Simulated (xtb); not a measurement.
xtb was given this input:
```
$ xtb mol.xyz --gfn 2 --chrg -1 --json

# file mol.xyz
10

N     -0.01009119     0.04340499     1.42304124
C      0.01052094     0.03727816    -1.34847513
C      0.00951876     1.27111639     0.80655258
C     -0.01866129    -1.07909310     0.73279808
C     -0.00939255    -1.16524898    -0.65007356
C      0.01944991     1.20982281    -0.62434536
H      0.01863103     0.03103198    -2.44524323
H     -0.03443770    -2.00843931     1.32435294
H     -0.01732835    -2.12753783    -1.16290677
H      0.03515870     2.15785862    -1.17623123
```

Problem. What does this run give for the HOMO-LUMO gap, total energy, partial charges in atom order?

Solution. 
```yaml
HOMO-LUMO gap: 1.79 eV
total_energy: -15.7485 Eh
partial_charges_in_atom_order: N1 -0.33, C2 -0.04, C3 -0.24, C4 0.05, C5 -0.08, C6 -0.05, H7 -0.08, H8 -0.08, H9 -0.07, H10 -0.08
```
